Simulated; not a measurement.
`C=C(Cl)I` + NH₃ → `C=C(N)I` + HCl  (substitution at a C–Cl bond)

Computed with an electronic-structure code on PBE0-D4/def2-TZVP structures; ΔE is electronic, products minus reactants. CBS: MP2 limit from def2 TZ/QZ plus the TZ coupled-cluster correction, frozen cores. This one scheme is used for every species. DFT in def2-TZVPP. B3LYP here is the variant with VWN-RPA as its local correlation; programs differ in this. def2 core potentials past Kr. For I outer-core shells are correlated without core-valence functions, which leaves a few kJ/mol of doubt a bond. Each species was taken in one conformer, which may not be the lowest.

Is it downhill or uphill in electronic energy at CCSD(T)/CBS, and by how much? (Best estimate.)

Computed: Downhill: ΔE = -19.9 kJ/mol.

What do these levels give: r2SCAN-D4, B97M-V, B3LYP, RPA@PBE/def2-TZVPP, MP2/def2-TZVPP, MP2/CBS(def2)? (Estimate.)

Computed: r2SCAN-D4 -27.2, B97M-V -24.7, B3LYP -25.9, RPA@PBE/def2-TZVPP -22.5, MP2/def2-TZVPP -21.6, MP2/CBS(def2) -18.3 kJ/mol.

What do rigid-rotor, harmonic-oscillator terms from PBE0-D4/def2-TZVP frequencies (298.15 K, 1 bar) make of the CCSD(T)/CBS value? (Estimate.)

Computed: ΔZPE = -4.2 kJ/mol, ΔH = -24.4 kJ/mol, ΔS = -8 J/(mol·K), ΔG = -22.1 kJ/mol.

Largest T1 diagnostic among the species: 0.010.

Leaving LDA and LC-ωPBE aside and taking each functional with its dispersion term where it has one, the values, not all of them listed here, spread over 7.2 kJ/mol, from r2SCAN0-D4 to BLYP-D4. LDA lies −11.8 kJ/mol from PBE without D4. From BLYP to BHLYP (50 % exact exchange), in def2-TZVPP and without D4, ΔE moves by −7.2 kJ/mol. In def2-TZVPP, CCSD(T) changes the Hartree–Fock value by +7.8 kJ/mol (the triples alone add +1.8 kJ/mol) and MP2 changes it by +9.4 kJ/mol.

Wall times of runs on species here (2 to 8 atoms): BLYP-D4/def2-TZVPP single point (4 runs), 0.2 to 2.5 s each; r2SCAN0-D4/def2-TZVPP single point (4 runs), 0.55 to 6.5 s each; B97M-V/def2-TZVPP single point (4 runs), 0.7 to 12 s each; PBE0-D4/def2-TZVP vibrational analysis (4 runs), 1.5 s to 1.9 min each. They ran on 2 threads of various AMD EPYC and Arm Neoverse processors (where recorded). Some hosts were shared, so the times are rough. The program was a development build.
